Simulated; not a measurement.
Reactions of CH7BO2Si (`BOCO[SiH3]`).

Program: an electronic-structure code. Geometries: PBE0-D4/def2-TZVP. ΔE: electronic, gas phase. CCSD(T)/CBS is the MP2 limit (def2-TZVPP, def2-QZVPP) plus CCSD(T) − MP2 in def2-TZVPP, frozen cores. This one scheme is used for every species. DFT in def2-TZVPP. def2 core potentials past Kr. For Sn outer-core shells are correlated without core-valence functions, which leaves a few kJ/mol of doubt a bond. One conformer a species, not always the lowest.

```
                                                              reaction  HF/CBS(def2) (kcal/mol)  B2PLYP (kcal/mol)  r2SCAN-D4 (kcal/mol)  CCSD(T)/CBS(def2) (kcal/mol)
                   `BOCO[SiH3]` + `O[SiH3]` → `BO[SiH3]` + `OCO[SiH3]`                      0.2                1.8                   2.0                           2.1
`BOCO[SiH3]` + `[OH][Sn][O][SiH3]` → `[SiH3][O][Sn][O][SiH3]` + `BOCO`                     -6.6               -4.7                  -4.6                          -5.3
                   `BOCO[SiH3]` + `[SiH3]S` → `[SiH3]OCS[SiH3]` + `BO`                      3.4               -0.3                  -1.1                          -1.6
                           `BOCO[SiH3]` + `OBF` → `BOBF` + `OCO[SiH3]`                      5.0                8.1                   8.4                           8.0
                             `BOCO[SiH3]` + `BS` → `BOCBS` + `O[SiH3]`                     -9.5              -13.0                 -13.8                         -14.0
```

Largest T1 diagnostic: 0.016, for `[OH][Sn][O][SiH3]`.

Wall-clock times of runs on species here (5 to 13 atoms): PBE0-D4/def2-TZVPP single point (14 runs), 0.55 to 8 s each on 2 to 4 threads, plus one NVIDIA H100 GPU for one of the runs; PBE0-D4/def2-TZVP vibrational analysis (13 runs), 8 s to 3.2 min each on 2 to 4 threads, plus one NVIDIA H100 GPU for one of the runs. They ran on various AMD EPYC, Arm Neoverse and Intel Xeon processors (where recorded). Some hosts and some GPUs were shared, and the program was a development build.
